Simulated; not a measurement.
**One arrangement of a pair**

The pair of Ag⁺ (SMILES [Ag+], atom 1) and OCS (SMILES O=C=S, atoms 2–4), both closed shells, in one local arrangement (a lower one may exist), relaxed at PBE0-D4/def2-TZVP:

```
4
angstrom
Ag -1.2414 -0.7524 -2.1579
O -0.4511 -0.1974 -0.1313
C 0.3395 0.2112 0.6370
S 1.3531 0.7385 1.6522
```

Program: an electronic-structure code. Basis: def2-TZVPPD, with def2-QZVPPD for the basis limit. Cores are frozen in the correlated methods. Filled d shells of the heavier atoms are correlated. Core potentials replace the inner electrons of the atoms past krypton. B3LYP uses VWN-RPA correlation. Extrapolation: Hartree–Fock as exp(−7.88 √X), correlation as X^−2.97. Interaction energies count from these two fragments, frozen as in the pair, with the counterpoise correction; negative means bound.

Q: What is the interaction energy by CCSD(T) at an estimated basis limit (MP2 extrapolated from triple and quadruple zeta, plus CCSD(T) − MP2 in triple zeta)? (To be estimated.)

A: By the calculation: -20.76 kcal/mol. Hartree–Fock alone gives -14.44 kcal/mol at the basis limit. It counts from the two fragments frozen as in the pair.

The same quantity by other methods in triple zeta, and each one's difference from that estimate:
```csv
method,E_int (kcal/mol),difference
PBE-D4,-22.47,-1.71
revPBE-D4,-20.12,0.64
BLYP-D4,-23.22,-2.46
r2SCAN-D4,-22.83,-2.07
B97M-V,-21.59,-0.83
PBE0-D4,-20.76,0.00
B3LYP-D4,-22.13,-1.36
HSE06-D4,-20.69,0.07
wB97X-V,-19.77,0.99
wB97M-V,-20.11,0.65
B2PLYP,-19.88,0.88
HF,-14.05,6.71
MP2,-18.76,2.00
CCSD,-17.83,2.93
CCSD(T),-18.36,2.40
```
Differences are method less estimate.

Q: Which atoms make the shortest contact between the fragments?

A: Ag1 and O2, 2.24 Å apart.

Energy to bend the free fragments (PBE0-D4 minima) into their shapes in the pair, CCSD(T)/def2-TZVPPD: OCS 0.91 kcal/mol. This must be added to the interaction energy to get the binding energy from relaxed fragments.

Basis-set superposition shift (counterpoise-corrected less uncorrected): CCSD(T) 1.62; MP2 1.52; HF 0.06; PBE0-D4 0.07; wB97M-V 0.07 kcal/mol.

No T1 diagnostic of these runs exceeds 0.021.

For scale, one of the runs: CCSD(T)/def2-TZVPPD, 184 basis functions, launched by `dft run in.yaml --threads 4 --pin off --events-out ev --progress --plain --max-ram 9574MiB`. The run took 34 s on 4 CPU threads of an Arm Neoverse N1 (shared host), with 1.5 GiB of host memory at its peak.
